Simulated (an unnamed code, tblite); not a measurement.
Cost and result up the ladder for VCl2(IH)2 (C6H8Cl2N4V) (21 atoms). The state is a quartet with charge 0. Geometry: r2SCAN-D4/def2-SVP.

```xyz
21

V    -0.541    0.664    1.708
Cl   -1.610   -1.390    2.306
Cl    0.458    2.804    1.332
C    -1.513    0.723   -0.115
N    -1.460    1.693   -1.064
C    -2.257    1.403   -2.152
C    -2.843    0.195   -1.881
N    -2.373   -0.187   -0.642
H    -0.882    2.518   -0.898
H    -2.348    2.058   -3.015
H    -3.541   -0.401   -2.464
H    -2.604   -1.022   -0.102
C     1.187   -0.322    1.146
N     1.431   -1.658    1.154
C     2.708   -1.958    0.726
C     3.301   -0.758    0.435
N     2.354    0.210    0.701
H     0.699   -2.294    1.473
H     3.093   -2.973    0.663
H     4.300   -0.530    0.069
H     2.440    1.224    0.621
```

The unnamed code on 8 threads of Intel Xeon 6975P-C on a shared host; xTB runs through tblite. Times are rough, summed over both states, and most runs start from the orbitals of an earlier one. PBE0-D4/def2-TZVP serves as the yardstick here, not as an exact answer. The other state is a triplet, and no other spin of it was run.

The xTB rows come from tblite.

Raw xTB energies of ions are shifted by several eV, and xTB has no spin-polarisation term.

| level | functions | vertical IE (eV) | difference from PBE0-D4/def2-TZVP (eV) |
| --- | --- | --- | --- |
| r2SCAN-D4/def2-TZVP (with forces) | 477 | 5.91 | -0.17 |
| GFN1-xTB | 83 | 11.67 | 5.59 |
| PBE0-D4/def2-TZVP | 477 | 6.08 | 0.00 |
| PBE-D4/def2-TZVP | 477 | 5.68 | -0.41 |
| GFN2-xTB | 75 | 10.40 | 4.32 |

Problem. Estimate how long each takes.

Solution. PBE-D4/def2-TZVP 23 s; r2SCAN-D4/def2-TZVP (with forces) 44 s; PBE0-D4/def2-TZVP 83 s. On shared hardware such times vary by a factor of up to 3.

Wall times with 21 atoms in the input: PBE-D4/def2-TZVP single point in the unnamed code (2 runs), 6.5 to 16 s each on 8 threads; r2SCAN-D4/def2-TZVP single point in the unnamed code (2 runs), 14 to 30 s each on 8 threads; PBE0-D4/def2-TZVP single point in the unnamed code (2 runs), 25 to 58 s each on 8 threads. They ran on Intel Xeon 6975P-C. The machines were shared with other jobs. The unnamed code was a development build.
